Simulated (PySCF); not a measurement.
Static polarisabilities and like-pair C6 coefficients by linear response at CAM-B3LYP/def2-SVPD (PySCF, frozen core in the response, non-relativistic, gas phase), PBE0-D3(BJ)/def2-SVP geometries, one conformer each; atomic units unless stated. Spin–orbit coupling is left out although an atom past zinc is present.

```csv
label,species,α,C6
P,`CS(=O)(=O)c1cncnc1`,94.3,3722
Q,`CC(=O)OCC1=NSC=N1`,93.3,3714
R,`N#Cc1cpc(Cl)cp1`,129.7,5258
S,`[SiH3]Sc1ccc(Cl)cc1`,135.5,6213
T,`CC(C)N([SiH3])[SiH3]`,98.1,3737
U,`C=C(C)[SiH2]C#[C][GeH3]`,119.4,4852
```

Question: Estimate the unlike-pair coefficients by the rule C6(AB) = 2·C6(AA)·C6(BB) / [C6(AA)·αB/αA + C6(BB)·αA/αB], and compare with the geometric mean, for PR, PS, PU, QS, QU, RT, RU and TU.

Answer: 
| pair | combination rule | geometric mean | ratio |
| --- | --- | --- | --- |
| PR | 4377 | 4424 | 0.989 |
| PS | 4782 | 4809 | 0.994 |
| PU | 4227 | 4249 | 0.995 |
| QS | 4772 | 4804 | 0.993 |
| QU | 4218 | 4245 | 0.994 |
| RT | 4407 | 4432 | 0.994 |
| RU | 5046 | 5050 | 0.999 |
| TU | 4249 | 4258 | 0.998 |

The rule is exact for one-pole polarisabilities and never exceeds the geometric mean; the two meet where both partners have the same effective excitation energy. These unlike-pair values are estimates, not computed integrals.

Time and hardware: 6 timed runs behind this (TDDFT CAM-B3LYP/def2-SVPD; inputs of 11 to 19 atoms) took 59 s to 2.3 min of wall time each (median 1.8 min), on one thread of AMD EPYC 9R14 or Arm Neoverse V1 (where recorded). Some hosts were shared with other jobs, which can slow a run.
